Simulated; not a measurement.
Values are calculated unless marked as measured or tabulated.
Ionisation of Pu, [Rn] 5f6 7s2, to Pu+, [Rn] 5f6 7s1, under several functionals. Dirac Kohn-Sham, spin-unpolarised, spherical densities, point nucleus; open shells fill j = l - 1/2 first; a radial shooting solver on a logarithmic mesh with Libxc functionals.

functional         E(Pu) (hartree)  Exc (hartree)  IE (eV)  -e(HOMO) (eV)  <r> HOMO (bohr)  IE error (eV)
RPBE                   -29692.9106      -499.3170    6.196          2.045            1.430         +0.170
Wu-Cohen GGA           -29690.4060      -496.7920    6.322          2.075            1.434         +0.296
exchange-only B88      -29688.3408      -494.6895    5.728          1.137            1.451         -0.298
SOGGA                  -29684.1936      -490.5239    6.223          2.017            1.432         +0.197
PW91                   -29694.5122      -500.9350    6.352          2.110            1.433         +0.326

NIST Atomic Spectra Database: 6.026 eV (measured). Closest: RPBE. The Delta-SCF values span 0.62 eV, the total energies 10.32 hartree. The highest occupied level is 5f5/2. Spin polarisation and multiplet splitting are left out, so open shells lie too high by an amount that depends on their filling.

Beside tabulated values, note that spin-unpolarised runs miss the spin-polarisation part of the exchange energy of open shells.

Cost: 10 timed runs behind this took 0.29 to 0.33 s of wall time each (median 0.3 s), on one thread (processor not recorded).
